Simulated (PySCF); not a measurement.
All of these have the formula C5H8O3. Computed with PySCF, TDDFT PBE0/def2-SVPD, vertical, gas phase, core orbitals frozen in the response. Geometries: GFN2-xTB; one conformer of each isolated species. Triplets are in the Tamm–Dancoff approximation.

A. `C[C@H](C=O)COC=O`
B. `CC[C@@H]1COC(=O)O1`
C. `O=C(O)[C@H]1CCCO1`
D. `COC/C=C/C(=O)O`

Lowest singlet levels (six at most, fewer where fewer were computed) with oscillator strengths:

1. 5.52 eV (f 0.001); 6.67 eV (f 0.004); 6.84 eV (f 0.047); 7.20 eV (f 0.018); 7.81 eV (f 0.005); 7.92 eV (f 0.010); T1 5.02 eV
2. 4.34 eV (f 0.000); 5.93 eV (f 0.002); 6.63 eV (f 0.003); 6.72 eV (f 0.020); 7.01 eV (f 0.002); 7.26 eV (f 0.015); T1 3.70 eV
3. 7.18 eV (f 0.000); 7.95 eV (f 0.005); 8.00 eV (f 0.011); 8.14 eV (f 0.014); 8.35 eV (f 0.033); 8.54 eV (f 0.007); T1 6.69 eV
4. 4.88 eV (f 0.000); 5.59 eV (f 0.100); 6.42 eV (f 0.437); 7.00 eV (f 0.044); 7.10 eV (f 0.015); 7.21 eV (f 0.002); T1 3.84 eV

Question: Match each spectrum to its molecule.

Answer: 1 = C, 2 = A, 3 = B, 4 = D.
- A: S1 at 4.34 eV, HOMO→LUMO (98%); S1 has the pattern of n→π* at C=O; HOMO -7.74 and LUMO -1.04 eV.
- B: S1 at 7.18 eV, HOMO→LUMO+4 (49%), HOMO→LUMO+1 (24%), HOMO→LUMO+3 (17%); Löwdin shares by element: HOMO oxygen 85%, carbon 10% or more; LUMO carbon 43% or more (atoms not listed hold the other 57%); HOMO -8.66 and LUMO 0.32 eV.
- C: S1 at 5.52 eV, HOMO→LUMO (84%), HOMO-1→LUMO (14%); Löwdin shares by element: HOMO oxygen 58% or more, carbon 17% or more (atoms not listed hold the other 25%); LUMO carbon 44% or more, oxygen 40% or more (atoms not listed hold the other 16%); HOMO -7.44 and LUMO -0.10 eV.
- D: S1 at 4.88 eV, HOMO-1→LUMO (97%); Löwdin shares by element: HOMO carbon 37% or more, oxygen 34% or more (atoms not listed hold the other 29%); LUMO carbon 64% or more, oxygen 16% or more (atoms not listed hold the other 19%); HOMO -7.80 and LUMO -1.31 eV; point group Cs, 1 of its 6 listed states under f = 0.0005.

Run times: 4 timed runs behind this (TDDFT PBE0/def2-SVPD; inputs of 16 atoms) took 35 to 89 s of wall time each, on one thread of Arm Neoverse N1 or Arm Neoverse V2 (where recorded). Some hosts were shared with other jobs.
